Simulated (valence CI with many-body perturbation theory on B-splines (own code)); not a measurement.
## E1 transitions of Bk⁸⁹⁺

Method: relativistic CI+MBPT: six valence electrons over a frozen Dirac-Fock core [He], a basis of 9 s, 9 p, 8 d, 6 f, 3 g, 1 h functions for each j, with the one-electron correlation potential Σ1 (screened to all orders), the two-electron term Σ2, the three-electron term Σ3, Breit, model QED; selected single and double excitations, second order for the rest, scaled by the run's own slope (own B-spline code, finite nucleus).

The last digits are not significant, and no measured levels were compared; by estimate large intervals hold to a few tenths of a per cent, small ones and those within an open d or f shell to about a per cent. Among the levels kept, up to 1800 cm⁻¹ of a level comes from second order outside the variational space, and about a tenth of that is noise between levels of different J, which matters for small intervals.

Lines 151 to 200 of 219 in falling wavelength, among levels below 20887 eV, chosen from the strongest by gf and those to the six lowest levels. Wavelengths and rates use the calculated energies. Electric multipoles are in the length gauge with retardation, E1 and E2 with the static RPA response of the core. Weak lines are less certain than strong ones. Lines between different terms over intervals too small for the method are left out, as are lines whose strength nearly cancels. The highest levels of a list are the least certain.

Levels are named by their leading jj configuration (3d3/2^4 stands for four electrons in 3d with j = 3/2), which in mixed levels can hold well under half, so a name can repeat and another be missing. Letters in brackets count levels of one name in rising energy.

```csv
λ vac (nm),Upper,Lower,A (s⁻¹),log gf,Branch %
0.1058,(2s^2 2p1/2^2 2p3/2 3d5/2) J=2,(2s^2 2p1/2 2p3/2^3) J=1,3.61e+08,-6.52,0.0
0.1058,(2s^2 2p1/2^2 2p3/2 3d5/2) J=3,(2s^2 2p1/2 2p3/2^3) J=2,3.09e+09,-5.44,0.0
0.1056,(2s^2 2p1/2^2 2p3/2 3d5/2) J=1,(2s^2 2p1/2 2p3/2^3) J=2,2.51e+09,-5.90,0.0
0.1054,(2s^2 2p1/2^2 2p3/2 3d5/2) J=1,(2s^2 2p1/2 2p3/2^3) J=1,5.56e+09,-5.56,0.0
0.08804,(2s^2 2p1/2 2p3/2^2 3p1/2) J=1 [a],(2s 2p1/2^2 2p3/2^3) J=1,3.18e+11,-3.96,6.0
0.08800,(2s^2 2p1/2 2p3/2^2 3p1/2) J=2 [a],(2s 2p1/2^2 2p3/2^3) J=1,1.25e+10,-5.14,0.2
0.08745,(2s^2 2p1/2 2p3/2^2 3p1/2) J=2 [b],(2s 2p1/2^2 2p3/2^3) J=1,1.91e+12,-2.96,14.3
0.08739,(2s^2 2p1/2 2p3/2^2 3p1/2) J=1 [b],(2s 2p1/2^2 2p3/2^3) J=1,1.26e+11,-4.36,1.5
0.08725,(2s^2 2p1/2 2p3/2^2 3p1/2) J=1 [a],(2s 2p1/2^2 2p3/2^3) J=2,5.22e+08,-6.75,0.0
0.08721,(2s^2 2p1/2 2p3/2^2 3p1/2) J=2 [a],(2s 2p1/2^2 2p3/2^3) J=2,1.80e+11,-3.99,2.3
0.08713,(2s^2 2p1/2 2p3/2^2 3p1/2) J=3,(2s 2p1/2^2 2p3/2^3) J=2,1.95e+11,-3.81,2.0
0.08688,(2s^2 2p1/2 2p3/2^2 3p1/2) J=0,(2s 2p1/2^2 2p3/2^3) J=1,3.54e+12,-3.40,26.8
0.08667,(2s^2 2p1/2 2p3/2^2 3p1/2) J=2 [b],(2s 2p1/2^2 2p3/2^3) J=2,3.20e+12,-2.74,23.9
0.08661,(2s^2 2p1/2 2p3/2^2 3p1/2) J=1 [b],(2s 2p1/2^2 2p3/2^3) J=2,1.50e+11,-4.29,1.8
0.08553,(2s 2p1/2^2 2p3/2^2 3s) J=2 [a],(2s 2p1/2^2 2p3/2^3) J=1,9.36e+13,-1.29,9.2
0.08505,(2s 2p1/2^2 2p3/2^2 3s) J=3,(2s 2p1/2^2 2p3/2^3) J=2,1.60e+14,-0.91,74.9
0.08497,(2s^2 2p1/2^2 2p3/2 3s) J=1,(2s^2 2p1/2^2 2p3/2^2) J=0,3.20e+14,-0.98,28.7
0.08483,(2s 2p1/2^2 2p3/2^2 3s) J=1 [a],(2s 2p1/2^2 2p3/2^3) J=1,8.68e+13,-1.55,13.0
0.08478,(2s 2p1/2^2 2p3/2^2 3s) J=2 [a],(2s 2p1/2^2 2p3/2^3) J=2,8.61e+14,-0.33,84.6
0.08477,(2s 2p1/2^2 2p3/2^2 3s) J=1 [b],(2s 2p1/2^2 2p3/2^3) J=1,8.01e+14,-0.59,60.5
0.08469,(2s 2p1/2^2 2p3/2^2 3s) J=2 [b],(2s 2p1/2^2 2p3/2^3) J=1,1.41e+14,-1.12,28.8
0.08466,(2s^2 2p1/2 2p3/2^2 3s) J=2 [a],(2s^2 2p1/2 2p3/2^3) J=2,3.53e+13,-1.72,14.5
0.08457,(2s^2 2p1/2 2p3/2^2 3s) J=2 [a],(2s^2 2p1/2 2p3/2^3) J=1,1.31e+14,-1.15,53.8
0.08456,(2s^2 2p1/2 2p3/2^2 3s) J=1 [a],(2s^2 2p1/2 2p3/2^3) J=2,1.62e+14,-1.28,14.3
0.08454,(2s^2 2p1/2 2p3/2^2 3s) J=3,(2s^2 2p1/2 2p3/2^3) J=2,1.62e+14,-0.92,50.5
0.08450,(2s^2 2p1/2^2 2p3/2 3s) J=2,(2s^2 2p1/2^2 2p3/2^2) J=2,4.80e+14,-0.59,100.0
0.08449,(2s 2p1/2^2 2p3/2^2 3s) J=0,(2s 2p1/2^2 2p3/2^3) J=1,4.69e+14,-1.30,73.6
0.08447,(2s^2 2p1/2 2p3/2^2 3s) J=1 [a],(2s^2 2p1/2 2p3/2^3) J=1,8.07e+14,-0.59,71.2
0.08445,(2s^2 2p1/2 2p3/2^2 3s) J=2 [b],(2s^2 2p1/2 2p3/2^3) J=2,8.55e+14,-0.34,81.1
0.08443,(2s^2 2p1/2^2 2p3/2 3s) J=1,(2s^2 2p1/2^2 2p3/2^2) J=2,7.96e+14,-0.59,71.3
0.08436,(2s^2 2p1/2 2p3/2^2 3s) J=2 [b],(2s^2 2p1/2 2p3/2^3) J=1,1.13e+14,-1.22,10.8
0.08410,(2s 2p1/2^2 2p3/2^2 3s) J=1 [a],(2s 2p1/2^2 2p3/2^3) J=2,4.00e+14,-0.89,60.1
0.08403,(2s 2p1/2^2 2p3/2^2 3s) J=1 [b],(2s 2p1/2^2 2p3/2^3) J=2,1.79e+14,-1.25,13.5
0.08401,(2s^2 2p1/2 2p3/2^2 3s) J=1 [b],(2s^2 2p1/2 2p3/2^3) J=2,4.04e+14,-0.89,62.5
0.08396,(2s 2p1/2^2 2p3/2^2 3s) J=2 [b],(2s 2p1/2^2 2p3/2^3) J=2,2.27e+13,-1.92,4.6
0.08394,(2s^2 2p1/2 2p3/2^2 3s) J=0,(2s^2 2p1/2 2p3/2^3) J=1,4.89e+14,-1.29,99.8
0.08392,(2s^2 2p1/2 2p3/2^2 3s) J=1 [b],(2s^2 2p1/2 2p3/2^3) J=1,8.05e+13,-1.59,12.5
0.08053,(2s 2p1/2^2 2p3/2^2 3p1/2) J=3,(2s^2 2p1/2 2p3/2^3) J=2,8.94e+10,-4.22,0.0
0.08051,(2s 2p1/2^2 2p3/2^2 3p1/2) J=2 [a],(2s^2 2p1/2 2p3/2^3) J=2,1.63e+11,-4.10,0.0
0.08043,(2s 2p1/2^2 2p3/2^2 3p1/2) J=2 [a],(2s^2 2p1/2 2p3/2^3) J=1,4.72e+11,-3.64,0.1
0.07970,(2s 2p1/2^2 2p3/2^2 3p1/2) J=1 [a],(2s^2 2p1/2 2p3/2^3) J=2,1.35e+11,-4.41,0.0
0.07969,(2s 2p1/2^2 2p3/2^2 3p1/2) J=1 [b],(2s^2 2p1/2 2p3/2^3) J=2,5.85e+10,-4.78,0.0
0.07969,(2s 2p1/2^2 2p3/2^2 3p1/2) J=2 [b],(2s^2 2p1/2 2p3/2^3) J=2,7.69e+11,-3.44,0.1
0.07962,(2s 2p1/2^2 2p3/2^2 3p1/2) J=1 [a],(2s^2 2p1/2 2p3/2^3) J=1,5.75e+10,-4.79,0.0
0.07961,(2s 2p1/2^2 2p3/2^2 3p1/2) J=1 [b],(2s^2 2p1/2 2p3/2^3) J=1,2.42e+11,-4.16,0.0
0.07961,(2s 2p1/2^2 2p3/2^2 3p1/2) J=2 [b],(2s^2 2p1/2 2p3/2^3) J=1,2.96e+11,-3.85,0.0
0.07961,(2s 2p1/2^2 2p3/2^2 3p1/2) J=0,(2s^2 2p1/2 2p3/2^3) J=1,1.67e+12,-3.80,0.9
0.07541,(2s^2 2p1/2^2 2p3/2 3d3/2) J=1,(2s^2 2p1/2^2 2p3/2^2) J=0,4.63e+14,-0.93,35.5
0.07506,(2s^2 2p1/2^2 2p3/2 3d3/2) J=2,(2s^2 2p1/2^2 2p3/2^2) J=2,5.20e+14,-0.66,96.7
0.07502,(2s^2 2p1/2^2 2p3/2 3d3/2) J=3,(2s^2 2p1/2^2 2p3/2^2) J=2,1.92e+14,-0.95,91.5
```

**Question.** How does gf follow from A for the line at 0.08450 nm?

**Answer.** gf = 1.4992 × (2J+1)_upper × A / σ², with σ = 118336911 cm⁻¹ and 2J+1 = 5: gf = 0.257.

Run time: the calculation behind this needed 4.7 min of wall time on one thread of Intel Xeon at 2.3 GHz. The host was shared, so the time is rough.
